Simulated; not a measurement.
Cost and result for the atomization energy of C2H3AlBF (`F[C]1=C[BH][AlH]1`) (8 atoms, 8 bonds).

```
atom   x (Å)   y (Å)   z (Å)
  F1  -1.669  -1.364   0.979
  C2  -0.772  -0.643   0.320
  C3   0.103   0.182   0.977
  B4   0.994   0.858  -0.070
 Al5  -0.096  -0.223  -1.488
  H6   0.101   0.285   2.064
  H7   1.869   1.637   0.147
  H8  -0.529  -0.732  -2.930
```

The species carries charge 0 and has multiplicity 1. The structure was optimised at the PBE0-D4/def2-TZVP level. Program: an electronic-structure code. All runs use 2 threads of an Arm Neoverse V1 on a shared host. Times are those of one run each, without the atoms' runs, and a repeat can differ threefold. Electronic energies, without spin–orbit coupling; frozen cores. CCSD(T)/CBS adds CCSD(T) − MP2 in def2-TZVPP to the MP2 limit, and its time is that of the two runs behind it. T1 = 0.014. B3LYP takes the VWN-RPA correlation (the form of Gaussian; ORCA's B3LYP/G). HSE06 is the plane-wave form, built on full-range PBE exchange.

CCSD(T)/CBS is a level of theory with its own doubt, some kJ/mol a heavy atom from the limit and from the frozen cores, so smaller differences don't rank the functionals.

```json
{"level": "revPBE-D4/def2-TZVPP", "functions": "208", "wall time": "2.5 s", "atomization (kJ/mol)": "3019.5", "difference from CCSD(T)/CBS": "33.4", "per bond": "4.2"}
{"level": "BLYP-D4/def2-TZVPP", "functions": "208", "wall time": "2.7 s", "atomization (kJ/mol)": "3005.7", "difference from CCSD(T)/CBS": "19.6", "per bond": "2.5"}
{"level": "CCSD(T)/def2-SVP", "functions": "89", "wall time": "3.3 s", "atomization (kJ/mol)": "2851.3", "difference from CCSD(T)/CBS": "-134.8", "per bond": "-16.8"}
{"level": "PBE0-D4/def2-TZVPP", "functions": "208", "wall time": "3.4 s", "atomization (kJ/mol)": "3038.0", "difference from CCSD(T)/CBS": "51.9", "per bond": "6.5"}
{"level": "HSE06-D4/def2-TZVPP", "functions": "208", "wall time": "4 s", "atomization (kJ/mol)": "3041.1", "difference from CCSD(T)/CBS": "55.0", "per bond": "6.9"}
{"level": "CAM-B3LYP-D4/def2-TZVPP", "functions": "208", "wall time": "4.1 s", "atomization (kJ/mol)": "3013.4", "difference from CCSD(T)/CBS": "27.3", "per bond": "3.4"}
{"level": "B3LYP-D4/def2-TZVPP (with forces)", "functions": "208", "wall time": "5.5 s", "atomization (kJ/mol)": "2999.3", "difference from CCSD(T)/CBS": "13.2", "per bond": "1.7"}
{"level": "PBE-QIDH/def2-TZVPP", "functions": "208", "wall time": "6.5 s", "atomization (kJ/mol)": "3005.6", "difference from CCSD(T)/CBS": "19.5", "per bond": "2.4"}
{"level": "ωB97X-V/def2-TZVPP", "functions": "208", "wall time": "10 s", "atomization (kJ/mol)": "3013.7", "difference from CCSD(T)/CBS": "27.6", "per bond": "3.5"}
{"level": "ωB97M-V/def2-TZVPP (with forces)", "functions": "208", "wall time": "15 s", "atomization (kJ/mol)": "3017.9", "difference from CCSD(T)/CBS": "31.8", "per bond": "4.0"}
{"level": "MP2/def2-QZVPP", "functions": "388", "wall time": "24 s", "atomization (kJ/mol)": "3046.9", "difference from CCSD(T)/CBS": "60.8", "per bond": "7.6"}
{"level": "CCSD(T)/def2-TZVPP", "functions": "208", "wall time": "77 s", "atomization (kJ/mol)": "2908.3", "difference from CCSD(T)/CBS": "-77.8", "per bond": "-9.7"}
{"level": "CCSD(T)/CBS(def2)", "functions": "–", "wall time": "100 s", "atomization (kJ/mol)": "2986.1", "difference from CCSD(T)/CBS": "0.0", "per bond": "0.0"}
```

From BLYP to BHLYP (50 % exact exchange), in def2-TZVPP and without D4, the atomization energy moves by −93.9 kJ/mol: exact exchange takes away binding that semilocal exchange gives to molecules. The D4 term adds +25.5 kJ/mol with B3LYP and +13.1 kJ/mol with PBE0; it sums over pairs of atoms, weighted by their polarisabilities, and B3LYP, whose exchange is more repulsive, gets the larger term. At CCSD(T), def2-SVP lies −134.8 kJ/mol from the extrapolated value and def2-TZVPP −77.8 kJ/mol: correlation converges slowly with the basis, and small sets miss more of it in the bonded molecule than in its fragments.
